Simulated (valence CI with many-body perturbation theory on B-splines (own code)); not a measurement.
The numbers below are computed, except where a source is named.
**Level structure of Fl81+**

Level of theory: valence CI with perturbative core correlation (CI+MBPT): five valence electrons over a frozen Dirac-Fock core [Ar] 3d10, radial functions for each j: 9 s, 9 p, 8 d, 6 f, 3 g, 1 h, with the one-electron correlation potential Σ1 (screened to all orders), the two-electron term Σ2, the three-electron term Σ3, Breit, model QED; selected single and double excitations, second order for the rest (own B-spline code, finite nucleus).

No measured spectrum was set against this ion. As an estimate, large intervals hold to a few tenths of a per cent, small ones and those within an open d or f shell to about a per cent. Among the levels kept, up to 620 cm⁻¹ of a level comes from second order outside the variational space, and about a tenth of that is noise between levels of different J, which matters for small intervals. The start configuration was taken from a lighter ion of the sequence.

Levels 46 to 63 of 63, with energies above the lowest level, (4s^2 4p1/2^2 4p3/2) J=3/2. "Leading %" is the weight of the configuration and term that name the level; weights of strongly mixed levels are sums over their largest components and can fall short. In the jj column 3d3/2^4 stands for four electrons in 3d with j = 3/2.

| No. | Configuration | Term | J | E (Ry) | Leading % | Leading jj | Second component | g |
| --- | --- | --- | --- | --- | --- | --- | --- | --- |
| 46 | 4s2.4p.4d2 | 4F° | 5/2 | 136.40 | 18 | 4s^2 4p1/2 4d3/2 4d5/2 (84 %) | 16 % 4s2.4p.4d2 4G° | 1.024 |
| 47 | 4s2.4p.4d2 | 2H° | 9/2 | 136.41 | 42 | 4s^2 4p1/2 4d3/2 4d5/2 (72 %) | 22 % 4s2.4p.4d2 2G° | 0.988 |
| 48 | 4s2.4p.4d2 | 4D° | 3/2 | 136.85 | 39 | 4s^2 4p1/2 4d3/2 4d5/2 (94 %) | 18 % 4s2.4p.4d2 2D° | 1.120 |
| 49 | 4s2.4p.4d2 | 4P° | 1/2 | 137.07 | 49 | 4s^2 4p1/2 4d3/2 4d5/2 (99 %) | 28 % 4s2.4p.4d2 4D° | 1.771 |
| 50 | 4s.4p2.4d2 | 4F | 3/2 | 138.02 | 44 | 4s 4p1/2^2 4d3/2^2 (99 %) | 22 % 4s.4p2.4d2 6G | 0.510 |
| 51 | 4s2.4p2.4f | 2G° | 7/2 | 138.09 | 48 | 4s^2 4p1/2 4p3/2 4f5/2 (84 %) | 33 % 4s2.4p2.4f 4G° | 0.935 |
| 52 | 4s2.4p2.4f | 4G° | 5/2 | 138.10 | 40 | 4s^2 4p1/2 4p3/2 4f5/2 (84 %) | 22 % 4s2.4p2.4f 2D° | 0.911 |
| 53 | 4s2.4p2.4f | 4F° | 3/2 | 138.27 | 70 | 4s^2 4p1/2 4p3/2 4f5/2 (96 %) | 13 % 4s2.4p2.4f 2D° | 0.560 |
| 54 | 4s2.4p2.4f | 2F° | 7/2 | 138.29 | 18 | 4s^2 4p1/2 4p3/2 4f5/2 (53 %) | 14 % 4s2.4p.4d2 2F° | 1.076 |
| 55 | 4s2.4p2.4f | 2F° | 5/2 | 138.48 | 38 | 4s^2 4p1/2 4p3/2 4f5/2 (63 %) | 9 % 4s2.4p2.4f 4F° | 1.017 |
| 56 | 4s.4p2.4d2 | 4F | 5/2 | 138.78 | 22 | 4s 4p1/2^2 4d3/2^2 (99 %) | 10 % 4s.4p2.4d2 2F | 1.037 |
| 57 | 4s2.4p2.4f | 2D° | 3/2 | 139.34 | 43 | 4s^2 4p1/2 4p3/2 4f5/2 (77 %) | 20 % 4s2.4p2.4f 4D° | 0.999 |
| 58 | 4s2.4p2.4f | 2H° | 9/2 | 139.48 | 40 | 4s^2 4p1/2 4p3/2 4f5/2 (71 %) | 16 % 4s2.4p2.4f 4G° | 1.005 |
| 59 | 4s2.4p2.4f | 2P° | 1/2 | 139.75 | 65 | 4s^2 4p1/2 4p3/2 4f5/2 (99 %) | 34 % 4s2.4p2.4f 4D° | 0.430 |
| 60 | 4s2.4p2.4f | 2F° | 5/2 | 139.77 | 19 | 4s^2 4p1/2 4d3/2 4d5/2 (57 %) | 12 % 4s2.4p.4d2 4F° | 1.093 |
| 61 | 4s.4p2.4d2 | 4P | 1/2 | 139.78 | 42 | 4s 4p1/2^2 4d3/2^2 (99 %) | 17 % 4s.4p2.4d2 2P | 2.102 |
| 62 | 4s2.4p.4d2 | 2P° | 3/2 | 139.91 | 22 | 4s^2 4p1/2 4d3/2 4d5/2 (74 %) | 14 % 4s2.4p.4d2 4S° | 1.260 |
| 63 | 4s2.4p.4d2 | 2F° | 7/2 | 140.59 | 20 | 4s^2 4p1/2 4d3/2 4d5/2 (50 %) | 15 % 4s2.4p.4d2 2G° | 1.113 |

Where two levels of one J and parity lie close, their mixing, g and order are uncertain.

Time and hardware: the run behind this took 4 min of wall time on one thread of Arm Neoverse V1. The host was shared with other jobs.
